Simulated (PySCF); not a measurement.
A geometry optimisation, step by step.

Compound: TiF4(dth), C₄H₁₀F₄S₂Ti (singlet state).
Bonds: Ti1–F2, Ti1–F3, Ti1–S4, Ti1–S8, Ti1–F20, Ti1–F21, S4–C5, S4–C6, C6–C7, C7–S8, S8–C9. Hydrogens: H10, H11, H12 on C5; H13, H14 on C6; H15, H16 on C7; H17, H18, H19 on C9.

Method: PBE0-D3(BJ)/def2-SVP geometry optimisation, gas phase in PySCF; density fitting, grid level 1; the optimiser is geomeTRIC in internal coordinates, started from a GFN2-xTB structure with every atom displaced at random (about 0.03 Å). 5 of its 16 geometries are shown. The frame can shift and turn from step to step; on so coarse a grid that alone can change the energy by a few meV, and forces under 0.02 eV/Å are noise.

Step 0: E = -59922.7202 eV, largest atomic force 6.096 eV/Å
```
atom  x, y, z in Å  |  force x, y, z in eV/Å
Ti1    -1.499   -1.638    0.019   -3.935   4.414  -1.483
F2     -1.042   -1.308    1.617    0.936   0.320   2.603
F3     -1.368   -1.052   -1.644    0.495   0.123  -0.554
S4      1.340   -1.350   -0.151   -0.941   0.207   0.177
C5      1.697   -1.287   -1.930    1.056   0.880   2.220
C6      1.369    0.421    0.335   -1.645  -1.481   1.306
C7      0.453    1.370   -0.333   -1.232   1.341   0.180
S8     -1.299    1.255    0.110   -0.490  -0.016   1.083
C9     -1.285    1.728    1.940   -1.384  -0.521  -2.849
H10     2.647   -0.756   -1.964    0.396  -0.052  -0.581
H11     1.782   -2.305   -2.199    0.207  -1.358  -0.685
H12     0.944   -0.779   -2.459   -1.415   0.670  -0.947
H13     2.323    0.741    0.101    2.760   0.761  -0.090
H14     1.185    0.407    1.445    0.450  -0.035  -0.766
H15     0.417    1.211   -1.416    0.209   0.290  -0.224
H16     0.729    2.441   -0.083    0.142  -0.970  -0.510
H17    -0.785    0.975    2.465    0.732  -1.517   1.196
H18    -2.342    1.821    2.215    0.074  -0.064   0.092
H19    -0.780    2.645    1.987    0.796   1.814   0.337
F20    -3.326   -1.272    0.192    2.404  -0.752  -0.137
F21    -1.347   -3.253   -0.178    0.387  -4.053  -0.369
```

Step 4: E = -59923.8620 eV, largest atomic force 0.200 eV/Å
```
atom  x, y, z in Å  |  force x, y, z in eV/Å
Ti1    -1.522   -1.545    0.018   -0.078   0.174   0.061
F2     -1.031   -1.254    1.713    0.038  -0.050  -0.010
F3     -1.235   -1.048   -1.671   -0.102  -0.030  -0.127
S4      1.239   -1.307   -0.101    0.006   0.006   0.049
C5      1.624   -1.257   -1.860    0.016   0.003   0.022
C6      1.398    0.437    0.366   -0.001  -0.050  -0.004
C7      0.458    1.398   -0.337   -0.002   0.067   0.001
S8     -1.298    1.248    0.078    0.014  -0.087  -0.008
C9     -1.295    1.656    1.831    0.021   0.016   0.018
H10     2.601   -0.783   -2.030    0.007  -0.001   0.017
H11     1.670   -2.303   -2.188    0.004  -0.015   0.003
H12     0.821   -0.758   -2.417    0.000  -0.004   0.000
H13     2.442    0.740    0.187    0.018  -0.005   0.001
H14     1.241    0.438    1.455    0.011   0.020  -0.007
H15     0.492    1.264   -1.428    0.008   0.018  -0.006
H16     0.768    2.437   -0.133   -0.013  -0.014   0.005
H17    -0.833    0.848    2.413   -0.011   0.002   0.005
H18    -2.350    1.736    2.126    0.000  -0.003  -0.005
H19    -0.799    2.622    2.002   -0.005   0.020   0.001
F20    -3.237   -1.284    0.152    0.060  -0.042  -0.021
F21    -1.341   -3.268   -0.106    0.010  -0.025   0.004
```

Step 8: E = -59923.8721 eV, largest atomic force 0.056 eV/Å
```
atom  x, y, z in Å  |  force x, y, z in eV/Å
Ti1    -1.536   -1.515    0.005   -0.007  -0.055   0.006
F2     -1.056   -1.230    1.707    0.003  -0.004  -0.003
F3     -1.259   -1.074   -1.707    0.002   0.013   0.017
S4      1.219   -1.302   -0.052    0.008   0.001   0.005
C5      1.651   -1.303   -1.800   -0.007   0.003  -0.003
C6      1.408    0.447    0.375   -0.002   0.011   0.010
C7      0.478    1.407   -0.345   -0.014  -0.023  -0.002
S8     -1.283    1.231    0.036    0.004   0.038  -0.009
C9     -1.326    1.672    1.783   -0.001  -0.001  -0.026
H10     2.634   -0.837   -1.956    0.003  -0.003   0.005
H11     1.704   -2.359   -2.096    0.001   0.001   0.001
H12     0.864   -0.818   -2.393    0.005  -0.005   0.005
H13     2.458    0.730    0.191   -0.003  -0.003  -0.007
H14     1.253    0.479    1.464    0.001   0.001   0.002
H15     0.536    1.281   -1.436    0.009   0.004   0.002
H16     0.768    2.448   -0.125    0.003   0.002   0.003
H17    -0.865    0.883    2.390    0.002   0.003   0.002
H18    -2.390    1.737    2.049   -0.001  -0.002   0.002
H19    -0.855    2.651    1.942   -0.002   0.001   0.002
F20    -3.252   -1.272    0.130   -0.018   0.022  -0.010
F21    -1.340   -3.240   -0.089    0.014  -0.006  -0.001
```

Step 11: E = -59923.8750 eV, largest atomic force 0.027 eV/Å
```
atom  x, y, z in Å  |  force x, y, z in eV/Å
Ti1    -1.550   -1.512   -0.014    0.015   0.021  -0.008
F2     -1.150   -1.179    1.699    0.001   0.005  -0.001
F3     -1.200   -1.113   -1.723    0.005  -0.004  -0.006
S4      1.203   -1.305    0.052    0.005   0.002  -0.019
C5      1.705   -1.377   -1.676    0.008  -0.002   0.015
C6      1.403    0.457    0.418   -0.003  -0.011  -0.012
C7      0.508    1.402   -0.363    0.012   0.014   0.009
S8     -1.270    1.240   -0.065   -0.010  -0.006   0.013
C9     -1.391    1.731    1.663    0.004  -0.003   0.012
H10     2.697   -0.922   -1.807    0.001  -0.002  -0.001
H11     1.763   -2.444   -1.929   -0.003  -0.002   0.002
H12     0.946   -0.911   -2.317    0.000   0.003  -0.003
H13     2.460    0.715    0.242    0.002   0.008   0.018
H14     1.226    0.537    1.501   -0.009  -0.005   0.000
H15     0.624    1.260   -1.448   -0.012  -0.012  -0.002
H16     0.789    2.445   -0.144    0.004  -0.001  -0.014
H17    -0.931    0.975    2.313   -0.004   0.000  -0.003
H18    -2.465    1.770    1.891   -0.002   0.002  -0.006
H19    -0.953    2.728    1.813   -0.002   0.002  -0.004
F20    -3.268   -1.245    0.025    0.009  -0.018   0.001
F21    -1.335   -3.237   -0.062   -0.023   0.008   0.011
```

Step 15: E = -59923.8782 eV, largest atomic force under 0.02 eV/Å
```
atom  x, y, z in Å  |  force x, y, z in eV/Å
Ti1    -1.551   -1.503   -0.018   -0.004   0.007  -0.004
F2     -1.179   -1.128    1.694    0.000  -0.001   0.002
F3     -1.153   -1.153   -1.727    0.003  -0.001   0.003
S4      1.201   -1.312    0.110    0.003  -0.009   0.005
C5      1.759   -1.420   -1.598   -0.003   0.003  -0.005
C6      1.384    0.457    0.449    0.000   0.009   0.005
C7      0.520    1.383   -0.388   -0.001  -0.005  -0.003
S8     -1.266    1.245   -0.127   -0.002  -0.002  -0.004
C9     -1.431    1.781    1.584   -0.003   0.003  -0.005
H10     2.764   -0.988   -1.704    0.000   0.000   0.001
H11     1.802   -2.492   -1.831    0.002   0.000   0.001
H12     1.032   -0.950   -2.273    0.000  -0.002   0.002
H13     2.448    0.718    0.320   -0.001  -0.003  -0.003
H14     1.157    0.555    1.521   -0.001  -0.002   0.000
H15     0.656    1.196   -1.464    0.003   0.002   0.001
H16     0.808    2.432   -0.207    0.000   0.000   0.003
H17    -0.990    1.042    2.265    0.000  -0.001   0.001
H18    -2.511    1.826    1.779    0.001   0.002   0.001
H19    -0.998    2.783    1.718    0.003  -0.001   0.001
F20    -3.268   -1.225   -0.020    0.003   0.001   0.007
F21    -1.371   -3.232   -0.013   -0.001  -0.003  -0.006
```

**Question.** Summarise the path.

**Answer.** The energy falls by 26.70 kcal/mol from step 0 to step 15; nine tenths of that is first reached at step 3. It rises by more than 0.2 meV at step 2. The largest force goes from 6.096 to under 0.02 eV/Å. Among the bonds Ti1–S8 changes most, from 2.902 to 2.765 Å; the atoms move by 0.111 Å rms after alignment.

**Question.** Follow the three bonds and two angles with the largest change from start to end.

**Answer.** 
| step | E above end (kcal/mol) | largest force (eV/Å) | Ti1–S8 (Å) | Ti1–F20 (Å) | Ti1–F21 (Å) | S4–C5–H10 (°) | F2–Ti1–F21 (°) |
| --- | --- | --- | --- | --- | --- | --- | --- |
| 0 | 26.70 | 6.096 | 2.902 | 1.871 | 1.634 | 102.6 | 106.3 |
| 1 | 3.15 | 1.097 | 2.886 | 1.762 | 1.722 | 108.7 | 100.2 |
| 2 | 5.94 | 1.289 | 2.827 | 1.704 | 1.750 | 111.1 | 109.7 |
| 3 | 0.74 | 0.395 | 2.840 | 1.727 | 1.741 | 110.8 | 103.3 |
| 4 | 0.37 | 0.200 | 2.803 | 1.740 | 1.736 | 110.6 | 101.6 |
| 5 | 0.24 | 0.070 | 2.795 | 1.739 | 1.737 | 110.6 | 100.6 |
| 6 | 0.20 | 0.041 | 2.786 | 1.737 | 1.737 | 110.6 | 100.5 |
| 7 | 0.15 | 0.045 | 2.763 | 1.738 | 1.738 | 110.6 | 100.3 |
| 8 | 0.14 | 0.056 | 2.758 | 1.738 | 1.738 | 110.6 | 100.3 |
| 9 | 0.11 | 0.058 | 2.753 | 1.739 | 1.739 | 110.5 | 100.5 |
| 10 | 0.10 | 0.038 | 2.757 | 1.738 | 1.739 | 110.5 | 100.5 |
| 11 | 0.07 | 0.027 | 2.767 | 1.739 | 1.739 | 110.5 | 100.6 |
| 12 | 0.05 | 0.062 | 2.772 | 1.739 | 1.739 | 110.5 | 100.5 |
| 13 | 0.02 | 0.064 | 2.775 | 1.739 | 1.738 | 110.6 | 100.5 |
| 14 | 0.01 | 0.040 | 2.770 | 1.738 | 1.738 | 110.6 | 100.6 |
| 15 | 0.00 | under 0.02 | 2.765 | 1.739 | 1.738 | 110.6 | 100.6 |

The cost below is that of the whole optimisation. On 2 threads of an AMD EPYC 7B13 (shared host), this took 6.2 min wall, 15 min CPU and 1.5 GiB of memory at its peak.
